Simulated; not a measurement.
A geometry optimisation was started from the structure below. C3H9Si (intended: SMILES [CH2][SiH](C)C), torsions set: C3-Si2-C4-H11 = 120 deg, C4-Si2-C3-H8 = -60 deg.

```xyz
13

C     -0.1756     1.8864     0.3264
Si    -0.0901     0.2337    -0.4909
C     -1.4115    -0.9332     0.2518
C      1.6062    -0.5882    -0.1819
H     -0.4689     2.7799    -0.1956
H      0.0362     2.0322     1.3716
H     -0.3178     0.3710    -1.9387
H     -1.3797    -1.9104    -0.2203
H     -2.4093    -0.5292     0.1146
H     -1.2551    -1.0732     1.3177
H      2.1237    -0.7878    -1.1168
H      1.4938    -1.5312     0.3440
H      2.2485     0.0497     0.4179
```
Charge 0, spin multiplicity 2.

Level of theory: PBE0/def2-TZVP, unrestricted as run.

After 50 energy evaluations the energy has fallen by 2.54 kcal/mol and the intended bonds are there. The end point (Cs): minimum. The set torsions now read 180, -60°.

Final geometry:
```xyz
13

C     -0.1276     1.8772     0.1848
Si    -0.0674     0.1444    -0.4506
C     -1.4601    -0.8673     0.2895
C      1.6042    -0.6217    -0.0907
H     -1.0525     2.3674     0.4755
H      0.7517     2.5115     0.2542
H     -0.2538     0.1699    -1.9366
H     -1.4640    -1.8809    -0.1195
H     -2.4307    -0.4152     0.0704
H     -1.3591    -0.9402     1.3754
H      2.4092    -0.0273    -0.5303
H      1.6676    -1.6299    -0.5079
H      1.7829    -0.6882     0.9856
```

At the end point <S²> = 0.75. Bonds are judged by distance (1.2 times the sum of covalent radii, 1.32 for bridging hydrogen, 1.5 where pieces are held stiffly; atoms across a flat four-ring of two O, N, S or halogen bridges, and doubly bridged s-block atoms, are not joined).
